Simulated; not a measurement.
Relaxation of CH₃₀Si₂₁, an alloyed nanocrystal cut from the lattice of silicon (1 C, side) with RKS PBE-D4/def2-SVP.

```sh
$ dft run in.yaml --threads 2 --pin off --events-out ev --progress --plain --max-ram 32768MiB --backend cuda --devices 0, --max-vram 18GiB
```

```yaml
crystal:
  periodic: [false, false, false]
  atoms:
    - {symbol: C, position_ang: [-2.581080, -0.287100, -2.596420]}
    - {symbol: Si, position_ang: [-3.067190, -0.346500, 2.833120]}
    - {symbol: Si, position_ang: [-0.449340, -0.328960, -5.346200]}
    - {symbol: Si, position_ang: [-0.419900, -2.999400, -2.613530]}
    - {symbol: Si, position_ang: [-0.329560, -0.378340, 0.076890]}
    - {symbol: Si, position_ang: [2.407690, -0.297170, -2.671160]}
    - {symbol: Si, position_ang: [-0.355970, -3.067060, 2.840360]}
    - {symbol: Si, position_ang: [-0.371500, -0.364610, 5.550020]}
    - {symbol: Si, position_ang: [2.287740, -0.370990, 2.827810]}
    - {symbol: Si, position_ang: [-0.286740, 2.376650, -2.736190]}
    - {symbol: Si, position_ang: [2.344790, 2.402440, 0.010460]}
    - {symbol: Si, position_ang: [-0.402500, 2.307210, 2.829780]}
    - {symbol: Si, position_ang: [-1.745990, -1.514830, -3.817380]}
    - {symbol: Si, position_ang: [-1.688700, -1.689570, 1.506510]}
    - {symbol: Si, position_ang: [-1.585620, 0.897860, -1.458500]}
    - {symbol: Si, position_ang: [-1.739090, 0.986380, 4.217170]}
    - {symbol: Si, position_ang: [1.032760, 0.984350, -4.109090]}
    - {symbol: Si, position_ang: [1.038070, -1.696760, -1.347020]}
    - {symbol: Si, position_ang: [1.033780, 1.060930, 1.456650]}
    - {symbol: Si, position_ang: [3.730770, 1.053680, -1.302710]}
    - {symbol: Si, position_ang: [0.979490, -1.726730, 4.210740]}
    - {symbol: Si, position_ang: [0.967470, 3.739150, -1.323560]}
    - {symbol: H, position_ang: [-3.267790, 0.326780, -3.183390]}
    - {symbol: H, position_ang: [-3.223160, -0.880040, -1.941150]}
    - {symbol: H, position_ang: [-3.926400, 0.476300, 1.972760]}
    - {symbol: H, position_ang: [-4.031350, -1.139360, 3.609540]}
    - {symbol: H, position_ang: [-1.229650, 0.472020, -6.301350]}
    - {symbol: H, position_ang: [0.249010, -1.289360, -6.215570]}
    - {symbol: H, position_ang: [-1.182240, -3.928260, -1.766770]}
    - {symbol: H, position_ang: [0.266050, -3.890870, -3.562100]}
    - {symbol: H, position_ang: [3.263880, -1.146020, -3.526480]}
    - {symbol: H, position_ang: [-1.149200, -4.025010, 3.623100]}
    - {symbol: H, position_ang: [0.461650, -3.929740, 1.978120]}
    - {symbol: H, position_ang: [-1.178440, -1.171980, 6.475020]}
    - {symbol: H, position_ang: [0.446180, 0.453790, 6.455760]}
    - {symbol: H, position_ang: [3.102010, -1.193830, 1.921950]}
    - {symbol: H, position_ang: [3.288410, 0.378570, 3.599500]}
    - {symbol: H, position_ang: [-1.141240, 3.213250, -3.605490]}
    - {symbol: H, position_ang: [3.184650, 3.266860, 0.867000]}
    - {symbol: H, position_ang: [-1.233860, 3.112190, 1.923020]}
    - {symbol: H, position_ang: [0.346000, 3.314100, 3.591990]}
    - {symbol: H, position_ang: [-2.884600, -2.190290, -4.480690]}
    - {symbol: H, position_ang: [-2.526960, -2.518320, 0.611690]}
    - {symbol: H, position_ang: [-2.622560, 1.622450, -0.690400]}
    - {symbol: H, position_ang: [-2.596580, 1.823140, 5.080870]}
    - {symbol: H, position_ang: [1.905860, 1.802430, -4.974360]}
    - {symbol: H, position_ang: [1.908880, -2.514020, -0.477180]}
    - {symbol: H, position_ang: [4.602630, 0.244690, -0.441410]}
    - {symbol: H, position_ang: [4.686010, 1.847100, -2.090600]}
    - {symbol: H, position_ang: [1.823640, -2.578660, 5.072540]}
    - {symbol: H, position_ang: [0.115220, 4.579080, -0.472070]}
    - {symbol: H, position_ang: [1.744570, 4.722380, -2.091590]}
basis:
  gaussian: {orbitals: def2-SVP, fitting: {mean_field: def2-universal-jkfit}}
hamiltonian: {xc: pbe, dispersion: d4}
scf: {lower_state_search: "off"}
output: {orbitals: {seedname: orbitals}}
relax: {f_tol: 0.03, max_steps: 70}
```

Run time 42 s (2 threads of AMD EPYC 7R13 on a shared host and a share (18 GiB) of an NVIDIA H100 80GB HBM3), peak host memory 1.1 GiB.

Positions (Å) and forces (eV/Å) at steps 1, 2, 3, 4, 6 of 6:

```xyz
52
step=1 energy=-166825.2829 eV
C    -2.581   -0.287   -2.596    0.785   -0.033   -0.058
Si   -3.067   -0.346    2.833    0.470    0.025   -0.038
Si   -0.449   -0.329   -5.346    0.200   -0.199    0.346
Si   -0.420   -2.999   -2.614    0.164    0.298   -0.193
Si   -0.330   -0.378    0.077    0.449    0.407    0.145
Si    2.408   -0.297   -2.671   -0.617    0.087    0.047
Si   -0.356   -3.067    2.840    0.029    0.455   -0.052
Si   -0.371   -0.365    5.550   -0.028   -0.030   -0.454
Si    2.288   -0.371    2.828   -0.284    0.113   -0.274
Si   -0.287    2.377   -2.736    0.295   -0.427    0.194
Si    2.345    2.402    0.010   -0.257   -0.284    0.105
Si   -0.403    2.307    2.830    0.077   -0.324   -0.299
Si   -1.746   -1.515   -3.817   -0.299    0.651    0.631
Si   -1.689   -1.690    1.507    0.252    0.274   -0.144
Si   -1.586    0.898   -1.458   -0.171   -0.569   -0.211
Si   -1.739    0.986    4.217    0.256   -0.302   -0.242
Si    1.033    0.984   -4.109   -0.066   -0.043    0.590
Si    1.038   -1.697   -1.347   -0.140    0.452    0.215
Si    1.034    1.061    1.457   -0.365   -0.438   -0.329
Si    3.731    1.054   -1.303   -0.498    0.001    0.029
Si    0.979   -1.727    4.211   -0.312    0.264   -0.243
Si    0.967    3.739   -1.324    0.057   -0.466   -0.003
H    -3.268    0.327   -3.183   -0.365    0.451   -0.395
H    -3.223   -0.880   -1.941   -0.348   -0.406    0.459
H    -3.926    0.476    1.973   -0.296    0.539   -0.504
H    -4.031   -1.139    3.610   -0.303   -0.522    0.469
H    -1.230    0.472   -6.301   -0.487    0.526   -0.256
H     0.249   -1.289   -6.216    0.478   -0.480   -0.297
H    -1.182   -3.928   -1.767   -0.488   -0.263    0.527
H     0.266   -3.891   -3.562    0.483   -0.313   -0.471
H     3.264   -1.146   -3.526    0.354   -0.375   -0.305
H    -1.149   -4.025    3.623   -0.518   -0.306    0.481
H     0.462   -3.930    1.978    0.537   -0.298   -0.495
H    -1.178   -1.172    6.475   -0.504   -0.505    0.313
H     0.446    0.454    6.456    0.511    0.510    0.291
H     3.102   -1.194    1.922    0.325   -0.553   -0.448
H     3.288    0.379    3.599    0.369    0.460    0.511
H    -1.141    3.213   -3.605   -0.419    0.299   -0.311
H     3.185    3.267    0.867    0.350    0.365    0.316
H    -1.234    3.112    1.923   -0.562    0.318   -0.440
H     0.346    3.314    3.592    0.481    0.386    0.511
H    -2.885   -2.190   -4.481   -0.274   -0.369   -0.353
H    -2.527   -2.518    0.612   -0.366   -0.373   -0.291
H    -2.623    1.622   -0.690   -0.300    0.430    0.314
H    -2.597    1.823    5.081   -0.319    0.382    0.326
H     1.906    1.802   -4.974    0.347    0.335   -0.379
H     1.909   -2.514   -0.477    0.380   -0.405    0.280
H     4.603    0.245   -0.441    0.286   -0.531    0.504
H     4.686    1.847   -2.091    0.286    0.504   -0.485
H     1.824   -2.579    5.073    0.391   -0.315    0.325
H     0.115    4.579   -0.472   -0.552    0.264    0.492
H     1.745    4.722   -2.092    0.523    0.333   -0.454
52
step=2 energy=-166825.8884 eV
C    -2.698   -0.270   -2.513    0.241   -0.024    0.015
Si   -3.063   -0.324    2.701    0.146   -0.095    0.076
Si   -0.401   -0.373   -5.228   -0.080    0.233    0.105
Si   -0.379   -2.998   -2.574   -0.104    0.131    0.263
Si   -0.312   -0.338    0.061   -0.032   -0.133   -0.032
Si    2.394   -0.371   -2.622   -0.143    0.162    0.196
Si   -0.332   -3.057    2.708   -0.079    0.141    0.057
Si   -0.361   -0.354    5.437    0.070    0.069   -0.228
Si    2.403   -0.391    2.713   -0.351    0.052    0.186
Si   -0.340    2.347   -2.641    0.094   -0.183    0.047
Si    2.376    2.418    0.101   -0.256   -0.271   -0.204
Si   -0.425    2.402    2.704    0.097   -0.324    0.199
Si   -1.802   -1.488   -3.695    0.135    0.114    0.072
Si   -1.719   -1.716    1.363    0.256    0.203    0.160
Si   -1.719    0.913   -1.370    0.339   -0.225   -0.295
Si   -1.727    1.018    4.095    0.134   -0.074   -0.116
Si    1.058    1.008   -3.999   -0.231   -0.250    0.191
Si    1.088   -1.752   -1.222   -0.241    0.323   -0.303
Si    1.020    1.032    1.439   -0.005    0.114   -0.065
Si    3.702    1.009   -1.237   -0.062    0.063   -0.078
Si    1.017   -1.709    4.088   -0.076    0.132   -0.120
Si    0.958    3.720   -1.247    0.038   -0.113    0.026
H    -3.365    0.358   -3.136   -0.097    0.077   -0.108
H    -3.358   -0.873   -1.860   -0.121   -0.127    0.092
H    -3.893    0.563    1.824   -0.142    0.075   -0.104
H    -3.967   -1.191    3.530   -0.130   -0.023    0.070
H    -1.245    0.504   -6.110   -0.040    0.057   -0.142
H     0.374   -1.328   -6.088    0.005   -0.130   -0.050
H    -1.215   -3.861   -1.673   -0.043   -0.184    0.064
H     0.391   -3.870   -3.523   -0.010   -0.052   -0.127
H     3.272   -1.247   -3.469    0.122   -0.042   -0.118
H    -1.193   -3.956    3.549   -0.023   -0.128    0.082
H     0.554   -3.892    1.835    0.066   -0.137   -0.104
H    -1.217   -1.210    6.322   -0.074   -0.082    0.084
H     0.507    0.514    6.300    0.071    0.078    0.123
H     3.208   -1.300    1.830    0.046   -0.003   -0.137
H     3.347    0.407    3.567    0.081    0.084    0.028
H    -1.250    3.173   -3.506   -0.021    0.140   -0.148
H     3.238    3.310    0.948    0.072    0.047    0.120
H    -1.347    3.197    1.826    0.002    0.035   -0.151
H     0.377    3.353    3.544    0.071    0.108    0.047
H    -2.867   -2.247   -4.447    0.012   -0.049   -0.025
H    -2.594   -2.591    0.508   -0.039   -0.033   -0.129
H    -2.715    1.737   -0.597    0.025    0.012    0.130
H    -2.580    1.891    4.968   -0.153    0.051    0.116
H     1.929    1.834   -4.901    0.103    0.103   -0.049
H     1.989   -2.631   -0.400    0.025   -0.011    0.130
H     4.540    0.138   -0.352    0.161   -0.058    0.112
H     4.599    1.870   -2.082    0.143    0.034   -0.068
H     1.899   -2.554    4.960    0.045   -0.160    0.121
H     0.036    4.518   -0.374   -0.058    0.149    0.105
H     1.808    4.657   -2.054    0.007    0.120   -0.113
52
step=3 energy=-166826.0109 eV
C    -2.684   -0.283   -2.525    0.071   -0.006   -0.020
Si   -3.074   -0.336    2.732    0.024   -0.039   -0.006
Si   -0.425   -0.348   -5.262    0.011    0.037    0.023
Si   -0.411   -3.009   -2.556    0.006    0.022    0.043
Si   -0.309   -0.342    0.063   -0.003   -0.033    0.007
Si    2.398   -0.345   -2.630   -0.010   -0.013    0.023
Si   -0.339   -3.077    2.739   -0.035    0.024   -0.008
Si   -0.358   -0.350    5.467   -0.003   -0.002   -0.028
Si    2.362   -0.374    2.744   -0.031   -0.014    0.013
Si   -0.323    2.356   -2.671   -0.020   -0.020    0.005
Si    2.362    2.402    0.068   -0.011   -0.037   -0.040
Si   -0.408    2.377    2.741   -0.002   -0.021    0.008
Si   -1.791   -1.488   -3.714   -0.039    0.032    0.055
Si   -1.699   -1.705    1.394    0.026    0.029    0.021
Si   -1.670    0.892   -1.407   -0.041   -0.031   -0.043
Si   -1.732    1.007    4.124   -0.002    0.010   -0.031
Si    1.048    1.002   -4.017    0.010   -0.031    0.017
Si    1.066   -1.721   -1.254    0.008    0.007   -0.036
Si    1.014    1.037    1.433   -0.015    0.020   -0.021
Si    3.738    1.024   -1.260   -0.013    0.026    0.001
Si    1.001   -1.718    4.118    0.021    0.004   -0.030
Si    0.959    3.739   -1.270    0.016   -0.009    0.028
H    -3.361    0.346   -3.142   -0.028    0.029   -0.012
H    -3.336   -0.893   -1.863   -0.025   -0.021    0.030
H    -3.917    0.546    1.845   -0.013    0.003   -0.004
H    -3.998   -1.189    3.567    0.001    0.004   -0.004
H    -1.258    0.525   -6.172    0.010   -0.015    0.007
H     0.333   -1.338   -6.111   -0.019   -0.010    0.002
H    -1.231   -3.910   -1.661    0.017    0.010   -0.014
H     0.339   -3.872   -3.541   -0.008    0.003   -0.008
H     3.292   -1.205   -3.492   -0.007   -0.020   -0.025
H    -1.185   -3.995    3.589    0.000    0.001   -0.007
H     0.539   -3.925    1.854    0.006   -0.012    0.002
H    -1.219   -1.216    6.353   -0.003    0.000    0.020
H     0.508    0.519    6.345    0.001   -0.005    0.009
H     3.165   -1.258    1.823    0.023    0.018    0.002
H     3.317    0.438    3.583   -0.001    0.007   -0.011
H    -1.204    3.205   -3.561   -0.003   -0.004   -0.016
H     3.225    3.283    0.939    0.001    0.009    0.040
H    -1.304    3.165    1.817    0.015    0.014    0.006
H     0.398    3.346    3.571    0.003    0.002   -0.011
H    -2.848   -2.263   -4.468    0.012   -0.004   -0.012
H    -2.565   -2.567    0.504   -0.001    0.005   -0.032
H    -2.641    1.710   -0.587    0.020    0.005    0.024
H    -2.613    1.862    5.004   -0.013    0.008    0.012
H     1.934    1.842   -4.904    0.025    0.015   -0.011
H     1.956   -2.583   -0.391    0.008    0.006    0.020
H     4.593    0.164   -0.362    0.007    0.002    0.004
H     4.655    1.873   -2.108   -0.009   -0.004   -0.001
H     1.863   -2.593    4.998    0.012   -0.007    0.012
H     0.051    4.557   -0.385    0.010    0.010    0.004
H     1.788    4.688   -2.101   -0.009   -0.005   -0.008
52
step=4 energy=-166826.0203 eV
C    -2.700   -0.276   -2.505    0.001    0.000    0.003
Si   -3.076   -0.348    2.714    0.000   -0.006   -0.001
Si   -0.432   -0.350   -5.236    0.005    0.009    0.013
Si   -0.410   -3.003   -2.541   -0.001    0.014    0.015
Si   -0.304   -0.343    0.057    0.004   -0.003   -0.006
Si    2.412   -0.354   -2.624   -0.002   -0.008    0.002
Si   -0.345   -3.082    2.722   -0.008   -0.004   -0.001
Si   -0.365   -0.358    5.446    0.002    0.002   -0.004
Si    2.359   -0.363    2.742   -0.006    0.005    0.000
Si   -0.321    2.350   -2.668   -0.013   -0.010   -0.004
Si    2.366    2.399    0.065   -0.004   -0.006   -0.001
Si   -0.407    2.377    2.736    0.007    0.000    0.002
Si   -1.804   -1.482   -3.684   -0.001    0.008   -0.003
Si   -1.697   -1.707    1.376    0.010    0.007   -0.007
Si   -1.673    0.895   -1.401    0.005    0.002    0.013
Si   -1.741    1.003    4.104   -0.003    0.004   -0.004
Si    1.058    0.991   -4.005    0.006   -0.001   -0.003
Si    1.078   -1.722   -1.248    0.006   -0.004    0.003
Si    1.011    1.040    1.424   -0.014   -0.002   -0.008
Si    3.747    1.030   -1.264    0.006    0.000   -0.001
Si    1.000   -1.725    4.098    0.007   -0.002   -0.005
Si    0.966    3.738   -1.273   -0.002    0.002    0.005
H    -3.380    0.353   -3.120   -0.012    0.007   -0.015
H    -3.350   -0.883   -1.836   -0.007   -0.005    0.015
H    -3.931    0.527    1.830   -0.004   -0.001   -0.002
H    -3.992   -1.205    3.553    0.000   -0.001    0.000
H    -1.261    0.524   -6.147   -0.001    0.000    0.002
H     0.304   -1.356   -6.086   -0.006   -0.008    0.003
H    -1.213   -3.914   -1.644    0.003   -0.002    0.000
H     0.327   -3.856   -3.544   -0.007    0.002   -0.009
H     3.293   -1.219   -3.497    0.000    0.001   -0.001
H    -1.196   -3.991    3.575   -0.001    0.000    0.001
H     0.530   -3.941    1.844    0.000   -0.004   -0.001
H    -1.224   -1.219    6.339   -0.001   -0.001   -0.003
H     0.501    0.510    6.326    0.000    0.000   -0.002
H     3.198   -1.222    1.829    0.007    0.005    0.003
H     3.288    0.465    3.596   -0.002    0.004    0.003
H    -1.195    3.192   -3.571    0.005   -0.002   -0.004
H     3.216    3.277    0.956    0.000   -0.003    0.002
H    -1.287    3.190    1.819    0.001    0.007    0.000
H     0.408    3.330    3.575    0.002   -0.001    0.002
H    -2.851   -2.261   -4.448    0.006   -0.005    0.001
H    -2.557   -2.557    0.467    0.003   -0.001   -0.004
H    -2.618    1.719   -0.557    0.003   -0.001    0.001
H    -2.625    1.853    4.988    0.000   -0.004   -0.002
H     1.942    1.831   -4.897    0.002   -0.001    0.004
H     1.962   -2.575   -0.370    0.000    0.000    0.001
H     4.618    0.184   -0.368    0.004    0.004    0.002
H     4.647    1.884   -2.122   -0.002    0.003   -0.002
H     1.863   -2.596    4.983   -0.004   -0.001   -0.001
H     0.068    4.570   -0.390    0.007    0.002    0.003
H     1.794    4.675   -2.118   -0.002   -0.002   -0.006
52
step=6 energy=-166826.0235 eV
C    -2.719   -0.266   -2.479   -0.021    0.002    0.006
Si   -3.081   -0.362    2.692   -0.002    0.006    0.000
Si   -0.442   -0.355   -5.208    0.000   -0.006   -0.001
Si   -0.411   -2.996   -2.524   -0.002   -0.003   -0.007
Si   -0.297   -0.344    0.051    0.002    0.006   -0.003
Si    2.428   -0.363   -2.617    0.006    0.001   -0.002
Si   -0.350   -3.092    2.704    0.007   -0.004    0.001
Si   -0.373   -0.365    5.419   -0.003   -0.001   -0.001
Si    2.358   -0.347    2.745    0.009    0.004    0.000
Si   -0.318    2.344   -2.666    0.003    0.004   -0.002
Si    2.370    2.399    0.060    0.000    0.007    0.007
Si   -0.404    2.382    2.733   -0.001    0.006    0.001
Si   -1.819   -1.474   -3.651    0.008   -0.010   -0.015
Si   -1.694   -1.713    1.356   -0.007   -0.005   -0.003
Si   -1.674    0.902   -1.391    0.010    0.015    0.016
Si   -1.750    0.998    4.079   -0.002   -0.001   -0.002
Si    1.066    0.979   -3.992   -0.005    0.003   -0.004
Si    1.092   -1.725   -1.241    0.000   -0.003    0.007
Si    1.009    1.044    1.416    0.003    0.000    0.006
Si    3.759    1.036   -1.269    0.001   -0.002    0.000
Si    0.998   -1.732    4.076   -0.004   -0.003   -0.001
Si    0.975    3.738   -1.280   -0.003   -0.002   -0.007
H    -3.401    0.360   -3.096    0.005   -0.004   -0.001
H    -3.366   -0.868   -1.801    0.007    0.003   -0.004
H    -3.949    0.501    1.808    0.001   -0.001    0.002
H    -3.985   -1.223    3.539    0.000   -0.002    0.000
H    -1.265    0.525   -6.118   -0.002    0.002   -0.001
H     0.272   -1.378   -6.057   -0.002    0.000    0.002
H    -1.197   -3.919   -1.624   -0.002   -0.002    0.002
H     0.306   -3.837   -3.551   -0.002    0.001    0.000
H     3.305   -1.226   -3.494    0.001    0.003    0.003
H    -1.206   -3.990    3.563    0.000   -0.001    0.001
H     0.518   -3.962    1.829   -0.001    0.000    0.001
H    -1.234   -1.226    6.311    0.001   -0.001   -0.002
H     0.493    0.502    6.299   -0.002    0.001    0.000
H     3.235   -1.179    1.842   -0.003    0.002    0.006
H     3.252    0.494    3.624   -0.004   -0.002   -0.001
H    -1.181    3.182   -3.585    0.000   -0.002    0.001
H     3.216    3.274    0.958    0.001   -0.003   -0.006
H    -1.268    3.221    1.825    0.001    0.000    0.002
H     0.419    3.310    3.592   -0.001   -0.002    0.001
H    -2.856   -2.262   -4.418   -0.003   -0.001    0.004
H    -2.547   -2.556    0.434    0.003   -0.001    0.003
H    -2.599    1.732   -0.531    0.000   -0.001   -0.003
H    -2.639    1.838    4.967    0.001   -0.001   -0.001
H     1.946    1.817   -4.891   -0.002   -0.003    0.002
H     1.966   -2.577   -0.351   -0.001   -0.001   -0.004
H     4.651    0.210   -0.375    0.000    0.001   -0.002
H     4.638    1.901   -2.140    0.001    0.001   -0.001
H     1.857   -2.601    4.966   -0.002   -0.001   -0.002
H     0.091    4.585   -0.399    0.000    0.000   -0.001
H     1.803    4.662   -2.141    0.001   -0.001    0.001
```

Single mean-field runs in def2-SVP are fitted with def2-universal-jkfit.
